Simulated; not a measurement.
Someone meant to run CCSD/6-31G on C₃H₂N (SMILES C=[C-]C#N), charge -1, singlet, geometry from GFN2-xTB (a gas-phase anion, which may not be bound at this level).

Input for the program:
Input:
```yaml
crystal:
  periodic: [false, false, false]
  atoms:
    - {symbol: C, position_ang: [-0.22789109, -3.20470987, 0.01636798]}
    - {symbol: C, position_ang: [0.90510202, -0.97295983, 0.01262698]}
    - {symbol: C, position_ang: [-0.06901206, 1.39293818, -0.00843534]}
    - {symbol: H, position_ang: [-2.29745387, -3.57814545, 0.00221791]}
    - {symbol: H, position_ang: [0.87243576, -4.95771669, 0.03494941]}
    - {symbol: N, position_ang: [-0.31773929, 3.60632161, -0.02293215]}
basis:
  gaussian:
    orbitals: 6-31G
total_charge: -1
magnetization: {spin_polarized: false}
correlation: {method: ccsd}
```

It wrote (shortened):

```
Functional definition: HF
577 factors; integrals over basis functions are off by at most 1.4e-4 eV
mean field evaluation 1: about -4541.1074 eV, gradient 7.8e1 eV
mean field evaluation 2: about -4541.1109 eV, gradient 7.8e1 eV
mean field evaluation 4: about -4544.4156 eV, gradient 9.7e1 eV
mean field evaluation 8: about -4570.2543 eV, gradient 6.8e0 eV
mean field evaluation 16: about -4571.0474 eV, gradient 4.3e-1 eV
mean field evaluation 32: about -4572.4242 eV, gradient 2.4e0 eV
mean field evaluation 64: about -4570.9836 eV, gradient 2.9e-1 eV
mean field evaluation 96: about -4572.0340 eV, gradient 1.5e-1 eV
mean field evaluation 128: about -4571.0012 eV, gradient 1.2e1 eV
mean field evaluation 160: about -4569.4738 eV, gradient 9.3e0 eV
mean field evaluation 192: about -4572.1092 eV, gradient 5.9e-1 eV
mean field evaluation 224: about -4572.5266 eV, gradient 1.7e-6 eV
mean field evaluation 256: about -4571.4124 eV, gradient 2.7e-1 eV
mean field evaluation 288: about -4571.2803 eV, gradient 2.1e0 eV
mean field evaluation 320: about -4567.9037 eV, gradient 9.3e0 eV
mean field evaluation 352: about -4571.4855 eV, gradient 2.8e-1 eV
mean field evaluation 384: about -4565.0634 eV, gradient 3.1e1 eV
mean field evaluation 416: about -4571.4135 eV, gradient 6.5e-4 eV
mean field evaluation 448: about -4569.2722 eV, gradient 8.6e0 eV
mean field evaluation 480: about -4569.9158 eV, gradient 5.2e0 eV
mean field evaluation 512: about -4572.0342 eV, gradient 1.6e-3 eV
mean field evaluation 544: about -4571.9524 eV, gradient 1.3e-1 eV
mean field evaluation 576: about -4567.7520 eV, gradient 6.2e0 eV
mean field evaluation 608: about -4555.5294 eV, gradient 4.8e1 eV
mean field evaluation 640: about -4524.3903 eV, gradient 1.2e2 eV
mean field evaluation 672: about -4556.0521 eV, gradient 4.3e1 eV
mean field evaluation 704: about -4572.5188 eV, gradient 2.0e-1 eV
mean field evaluation 736: about -4571.4676 eV, gradient 3.3e-1 eV
mean field evaluation 768: about -4568.7658 eV, gradient 2.0e-2 eV
mean field evaluation 800: about -4570.1263 eV, gradient 1.6e0 eV
mean field evaluation 832: about -4568.8594 eV, gradient 1.5e0 eV
mean field evaluation 864: about -4572.0339 eV, gradient 3.7e-2 eV
mean field evaluation 896: about -4558.0050 eV, gradient 2.4e1 eV
mean field evaluation 928: about -4568.3288 eV, gradient 6.4e0 eV
mean field evaluation 960: about -4570.1156 eV, gradient 2.8e-2 eV
mean field evaluation 992: about -4571.4097 eV, gradient 4.3e-1 eV
[...]
cycle  42  -16.52049634 eV  change    1.1e-2 eV  update   2.5e-1
cycle  43  -16.55373040 eV  change   -3.3e-2 eV  update   2.1e-1
cycle  44  -16.54932020 eV  change    4.4e-3 eV  update   1.8e-1
cycle  45  -16.57390652 eV  change   -2.5e-2 eV  update   1.5e-1
cycle  46  -16.57304032 eV  change    8.7e-4 eV  update   1.3e-1
cycle  47  -16.59157793 eV  change   -1.9e-2 eV  update   1.1e-1
cycle  48  -16.59270429 eV  change   -1.1e-3 eV  update   9.2e-2
cycle  49  -16.60691744 eV  change   -1.4e-2 eV  update   7.8e-2
cycle  50  -16.60909301 eV  change   -2.2e-3 eV  update   6.6e-2
cycle  51  -16.62015094 eV  change   -1.1e-2 eV  update   5.6e-2
cycle  52  -16.62280550 eV  change   -2.7e-3 eV  update   4.8e-2
cycle  53  -16.63151801 eV  change   -8.7e-3 eV  update   4.1e-2
cycle  54  -16.63431196 eV  change   -2.8e-3 eV  update   3.5e-2
cycle  55  -16.64125136 eV  change   -6.9e-3 eV  update   2.9e-2
cycle  56  -16.64273470 eV  change   -1.5e-3 eV  update   2.5e-2
cycle  57  -16.69062255 eV  change   -4.8e-2 eV  update   4.6e-3
cycle  58  -16.69937290 eV  change   -8.8e-3 eV  update   1.7e-3
cycle  59  -16.69675499 eV  change    2.6e-3 eV  update   4.4e-4
cycle  60  -16.69587348 eV  change    8.8e-4 eV  update   5.2e-4
cycle  61  -16.69564484 eV  change    2.3e-4 eV  update   5.1e-4
cycle  62  -16.69554204 eV  change    1.0e-4 eV  update   3.8e-4
cycle  63  -16.69627456 eV  change   -7.3e-4 eV  update   2.5e-4
cycle  64  -16.69651966 eV  change   -2.5e-4 eV  update   8.0e-5
cycle  65  -16.69666009 eV  change   -1.4e-4 eV  update   4.5e-5
cycle  66  -16.69668651 eV  change   -2.6e-5 eV  update   3.0e-5
cycle  67  -16.69674207 eV  change   -5.6e-5 eV  update   2.4e-5
cycle  68  -16.69677687 eV  change   -3.5e-5 eV  update   1.7e-5
cycle  69  -16.69678210 eV  change   -5.2e-6 eV  update   1.2e-5
cycle  70  -16.69679181 eV  change   -9.7e-6 eV  update   9.4e-6
cycle  71  -16.69678212 eV  change    9.7e-6 eV  update   6.6e-6
cycle  72  -16.69676819 eV  change    1.4e-5 eV  update   5.2e-6
cycle  73  -16.69675110 eV  change    1.7e-5 eV  update   3.8e-6
cycle  74  -16.69674287 eV  change    8.2e-6 eV  update   2.4e-6
cycle  75  -16.69673880 eV  change    4.1e-6 eV  update   1.7e-6
WARN: the results are in doubt because among natural orbitals the method converges to other amplitudes
Total energy: -4588.10721679 eV, -168.6098302864 hartree
In doubt: among natural orbitals the method converges to other amplitudes
```

Task: Diagnose this run.

Result: Coordinates in bohr were typed under position_ang. The run ends without an error, but with the wrong result: -168.60983 Eh against -169.44414 Eh for the correct input (523.5 kcal/mol). Mend: convert them to ångström.
Input:
```diff
   atoms:
-    - {symbol: C, position_ang: [-0.22789109, -3.20470987, 0.01636798]}
-    - {symbol: C, position_ang: [0.90510202, -0.97295983, 0.01262698]}
-    - {symbol: C, position_ang: [-0.06901206, 1.39293818, -0.00843534]}
-    - {symbol: H, position_ang: [-2.29745387, -3.57814545, 0.00221791]}
-    - {symbol: H, position_ang: [0.87243576, -4.95771669, 0.03494941]}
-    - {symbol: N, position_ang: [-0.31773929, 3.60632161, -0.02293215]}
+    - {symbol: C, position_ang: [-0.12059477, -1.69585943, 0.00866156]}
+    - {symbol: C, position_ang: [0.47895936, -0.51486817, 0.00668191]}
+    - {symbol: C, position_ang: [-0.03651961, 0.73711114, -0.00446379]}
+    - {symbol: H, position_ang: [-1.21576023, -1.89347303, 0.00117367]}
+    - {symbol: H, position_ang: [0.46167312, -2.62351069, 0.01849443]}
+    - {symbol: N, position_ang: [-0.16814039, 1.90838321, -0.01213517]}
 basis:
```
